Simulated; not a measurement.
Consider the ligand exchange at the Si–C bond: `[SiH3]C([SiH3])(Cl)Cl` + `O[SiH](O)[SiH3]` → `O[SiH]([SiH3])O[SiH3]` + `[SiH3]C(Cl)Cl`.

Isolated molecules relaxed with PBE0-D4/def2-TZVP; ΔE leaves out vibrations. CCSD(T)/CBS adds triple-zeta CCSD(T) − MP2 to the extrapolated MP2 energy (def2 sets, frozen cores). This one scheme is used for every species. DFT in def2-TZVPP. Each species was taken in one conformer, which may not be the lowest.

`[SiH3]C([SiH3])(Cl)Cl`:

Cartesian coordinates in Å:
```
Si -1.004 -1.280 0.221
C 0.240 0.093 0.631
Si 0.777 1.193 -0.818
Cl -0.514 1.152 1.862
Cl 1.710 -0.689 1.289
H -1.300 -2.026 1.466
H -2.230 -0.646 -0.324
H -0.392 -2.169 -0.798
H 1.405 0.327 -1.847
H 1.739 2.196 -0.308
H -0.433 1.849 -1.374
```

`O[SiH](O)[SiH3]`:

Cartesian coordinates in Å:
```
O 0.107 -0.059 -1.987
Si -0.530 0.322 -0.516
O -0.227 1.878 -0.071
Si 0.392 -0.972 1.207
H 1.063 -0.060 -2.069
H -1.986 0.105 -0.716
H -0.627 2.577 -0.592
H 1.871 -0.798 1.237
H 0.099 -2.413 0.975
H -0.161 -0.581 2.531
```

`O[SiH]([SiH3])O[SiH3]`:

Z-matrix (Å, degrees):
```
Si
Si 1 2.352
O 1 1.635 2 109.0
O 1 1.642 2 111.0 3 -122.7
H 1 1.481 2 113.1 3 120.4
H 2 1.489 1 111.3 3 -52.7
H 2 1.491 1 110.0 3 67.2
H 2 1.488 1 110.4 3 -173.4
Si 3 1.634 1 148.3 2 -5.5
H 4 0.958 1 118.4 2 51.6
H 9 1.483 3 109.5 1 118.2
H 9 1.488 3 109.9 1 -1.9
H 9 1.484 3 109.2 1 -121.8
```

`[SiH3]C(Cl)Cl`:

Z-matrix (Å, degrees):
```
Si
C 1 1.897
H 1 1.484 2 108.3
H 1 1.484 2 108.3 3 119.6
H 1 1.480 2 107.7 3 -120.2
Cl 2 1.776 1 109.4 3 -178.5
Cl 2 1.776 1 109.4 3 59.0
H 2 1.088 1 113.4 3 -59.7
```

CCSD(T)/CBS gives -1.06 eV.

Another level gave -1.40 eV. Which?
A. B2PLYP/def2-TZVPP
B. HF/def2-TZVPP
C. ωB97M-V/def2-TZVPP
D. PBE/def2-TZVPP

B. HF/def2-TZVPP -1.40, ωB97M-V -1.05, B2PLYP -1.13, PBE -0.96 eV.

Largest T1 diagnostic among the species: 0.013.

From PBE to PBE0 (25 % exact exchange), in def2-TZVPP and without D4, ΔE moves by −0.07 eV. In def2-TZVPP, CCSD(T) changes the Hartree–Fock value by +0.33 eV (the triples alone add +0.06 eV) and MP2 changes it by +0.36 eV.

CCSD(T)/CBS has its own doubt, a few kJ/mol and more with outer-core shells, so smaller differences from it don't rank the levels.

Wall times of runs on species here (8 to 13 atoms): PBE0-D4/def2-TZVPP single point (4 runs), 2.6 to 10 s each on 2 to 4 threads; wB97M-V/def2-TZVPP single point (4 runs), 8 to 26 s each on 2 to 4 threads; CCSD(T)/def2-TZVPP single point (4 runs), 4.2 s to 4 min each on 2 to 4 threads, plus one NVIDIA H100 GPU for 2 of the runs; PBE0-D4/def2-TZVP vibrational analysis (3 runs), 72 s to 2.1 min each on 2 threads, plus one NVIDIA H100 GPU for 2 of the runs. They ran on various AMD EPYC, Arm Neoverse and Intel Xeon processors (where recorded). Some hosts and some GPUs were shared with other jobs. The program was a development build.
